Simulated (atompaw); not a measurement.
**Pseudopotential generation for palladium (Pd): PAW (atompaw), PBE, scalar-relativistic.**

| Quantity | Value |
| --- | --- |
| Element | palladium (Pd) |
| Generator | atompaw 4.2.0.5 |
| Type | PAW |
| Functional | PBE |
| Relativity | scalar-relativistic |
| Frozen core | [Kr] |
| Valence charge | 10 |
| Reference configuration | 4d9 5s0 5p0 (charge +1) |
| Partial waves | 5s (bound, empty): rc 2.80 bohr; 5s channel at -0.45 Ry: rc 2.80 bohr; 5p (bound, empty): rc 2.80 bohr; 5p channel at 1.8 Ry: rc 2.80 bohr; 4d (bound): rc 1.35 bohr; 4d channel at -0.55 Ry: rc 2.80 bohr |
| Local potential | troulliermartins scheme with l = 3 at 0 Ry, radius 2.60 bohr |
| Core correction | smooth core density matched at 2.30 bohr |
| Augmentation charge | sinc compensation charge, radius 2.30 bohr; PAW radius 2.80 bohr; waves and projectors: custom polynom2 7 10 vanderbiltortho |

All-electron outer shells of the reference configuration (PBE, scalar-relativistic, ld1.x):

```csv
shell,level (eV),outermost node (bohr),outermost maximum (bohr)
4p,-62.47,0.46,0.91
4d,-14.61,0.45,1.09
5s,-11.04,1.14,2.45
5p,-6.25,1.29,3.15
```

(1) Is a potential produced?

Results:

(1) No. atompaw 4.2.0.5 stopped with "atompaw: The overlap operator has at least one negative eigenvalue!": the overlap operator built from these waves and projectors is not positive definite.

Cost: the atompaw run behind this lasted 1.1 s of wall time on one thread (processor not recorded).
